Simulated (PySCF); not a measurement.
Distorted geometries of [OsO2(CH3)2]2+

[OsO2(CH3)2]2+ (singlet). PySCF 2.14.0, RKS PBE, Os def2-SVP with ECP60, O def2-SVP, C def2-SVP, H def2-SVP; non-relativistic Hamiltonian with scalar-relativistic core potentials where named; density fitting; no spin-orbit coupling. Relaxed geometry:

```xyz
11

Os    0.2196    0.0634   -0.0522
O     1.6639   -0.7890    0.1418
O     0.0807    1.7337    0.1486
C    -2.8857   -0.6755   -0.0179
H    -3.4897   -1.2850   -0.7662
H    -3.3058   -1.1675    0.9130
H    -3.1449    0.3982   -0.0947
C    -1.5019   -1.0671   -0.1379
H    -0.9378   -0.6134   -1.2442
H    -0.2602   -0.2470    1.4676
H    -1.2462   -2.1554   -0.0532
```

Task: Order these distorted geometries by energy above the relaxed one, lowest first.
A.
```xyz
11

Os    0.3362    0.2776   -0.1284
O     1.8394   -0.4122    0.2695
O     0.0026    1.5133    0.2986
C    -2.8698   -0.7420   -0.1557
H    -3.5279   -1.2648   -0.8734
H    -3.4370   -1.2368    1.1774
H    -3.0463    0.3396   -0.0489
C    -1.4597   -1.0537   -0.0082
H    -1.0243   -0.5345   -1.1536
H    -0.2763   -0.2606    1.1435
H    -1.3451   -2.4305   -0.2162
```
B.
```xyz
11

Os    0.2404    0.0597   -0.0490
O     1.6801   -0.7983    0.1414
O     0.0522    1.7297    0.1519
C    -2.8886   -0.6613   -0.0147
H    -3.4708   -1.2641   -0.7481
H    -3.3256   -1.1346    0.9310
H    -3.1786    0.4185   -0.0778
C    -1.4829   -1.0991   -0.1886
H    -0.9365   -0.6037   -1.2650
H    -0.2254   -0.2845    1.4852
H    -1.2726   -2.1669   -0.0615
```
C.
```xyz
11

Os    0.0728    0.1560    0.0200
O     1.4450   -0.6857    0.2363
O     0.0793    1.6763    0.1198
C    -2.6211   -0.7185    0.0117
H    -3.4976   -1.3450   -0.6792
H    -3.4879   -1.2175    0.9843
H    -3.0749    0.4429   -0.1858
C    -1.0631   -1.1387    0.0156
H    -0.9092   -0.6569   -1.3858
H    -0.3313   -0.3138    1.3669
H    -1.4203   -2.0037   -0.1990
```

Result: B (0.09 eV), C (7.49 eV), A (9.33 eV).

Task: Which forces (eV/Å) act in the one that lies 7.49 eV up?

Result: 
```
Os    7.96  -6.72  -5.56
O     4.85  -2.20   0.28
O    -1.71  16.84   1.47
C    -5.30   0.79   0.49
H     2.66   0.81   0.85
H     2.86   1.11  -1.77
H     1.78  -2.57   0.74
C   -11.98   1.06  -0.83
H     0.73   0.01   1.55
H    -1.07  -0.83   3.63
H    -0.78  -8.29  -0.86
```
Forces carry noise of the integration grid, about 0.01 to 0.03 eV/Å.

On relaxing from the template, bonds within or between ligands changed, so the formula names the start rather than the bonding at the end. No frequency check is given that shows the relaxed geometry to be a minimum.

Cost: 4 timed runs behind this (inputs of 11 atoms) took 6.4 to 80 s of wall time each, on 2 threads of Arm Neoverse V1. The hosts were shared, so the times are rough.
